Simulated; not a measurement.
Am, configuration [Rn] 5f6 6d1 7s2 (not the ground configuration).

Method: Dirac Kohn-Sham, LDA (Slater exchange, Perdew-Wang correlation), spin-unpolarised, spherical densities, finite nucleus; open shells are shared between the two j in proportion to 2j + 1; Fermi nuclear charge, rms radius 5.9048 fm; computed with a radial shooting solver on a logarithmic mesh with Libxc functionals.

Energy parts (hartree):
| part | energy |
|---|---|
| total | -30480.9407 |
| kinetic | 37927.5588 |
| electron-nucleus | -79229.3952 |
| Hartree | 11313.6606 |
| exchange-correlation | -492.7649 |

Orbitals (lengths in bohr, moments of r in powers of bohr):
| orbital | occ. | eigenvalue (hartree) | <1/r> | <r^2> |
|---|---|---|---|---|
| 1s1/2 | 2 | -4593.331 | 129.7 | 0.0002394 |
| 2s1/2 | 2 | -868.6738 | 33.04 | 0.003506 |
| 2p1/2 | 2 | -839.8878 | 33.06 | 0.002393 |
| 2p3/2 | 4 | -674.9060 | 23.65 | 0.003554 |
| 3s1/2 | 2 | -221.6346 | 11.98 | 0.02270 |
| 3p1/2 | 2 | -208.2360 | 11.91 | 0.02029 |
| 3p3/2 | 4 | -169.9084 | 9.412 | 0.02637 |
| 3d3/2 | 4 | -148.4266 | 9.319 | 0.01970 |
| 3d5/2 | 6 | -140.7845 | 8.833 | 0.02131 |
| 4s1/2 | 2 | -57.57775 | 5.144 | 0.1046 |
| 4p1/2 | 2 | -51.43055 | 5.041 | 0.1037 |
| 4p3/2 | 4 | -41.26594 | 4.180 | 0.1306 |
| 4d3/2 | 4 | -31.41382 | 4.006 | 0.1288 |
| 4d5/2 | 6 | -29.56327 | 3.834 | 0.1372 |
| 4f5/2 | 6 | -16.58242 | 3.581 | 0.1282 |
| 4f7/2 | 8 | -16.08669 | 3.517 | 0.1322 |
| 5s1/2 | 2 | -13.06498 | 2.312 | 0.4390 |
| 5p1/2 | 2 | -10.60326 | 2.202 | 0.4726 |
| 5p3/2 | 4 | -8.08390 | 1.878 | 0.5958 |
| 5d3/2 | 4 | -4.45515 | 1.658 | 0.7401 |
| 5d5/2 | 6 | -4.07895 | 1.591 | 0.7922 |
| 6s1/2 | 2 | -1.97705 | 0.9743 | 2.117 |
| 6p1/2 | 2 | -1.24944 | 0.8642 | 2.650 |
| 6p3/2 | 4 | -0.83916 | 0.7232 | 3.614 |
| 5f5/2 | 2.57143 | -0.24620 | 1.063 | 1.985 |
| 5f7/2 | 3.42857 | -0.20029 | 1.031 | 2.144 |
| 7s1/2 | 2 | -0.16979 | 0.3258 | 16.84 |
| 6d3/2 | 0.4 | -0.09702 | 0.4315 | 11.13 |
| 6d5/2 | 0.6 | -0.07626 | 0.3984 | 13.17 |

The highest occupied level is 6d5/2 at -2.075 eV. The density falls to 0.001 e/bohr^3 at r = 5.24 bohr. Summed over all electrons, <r^2> = 98.93 bohr^2, which gives a Langevin (diamagnetic) susceptibility term of -78.4 x 10^-6 cm^3/mol.

The calculation behind this took 0.23 s (wall time) on one thread (processor not recorded).
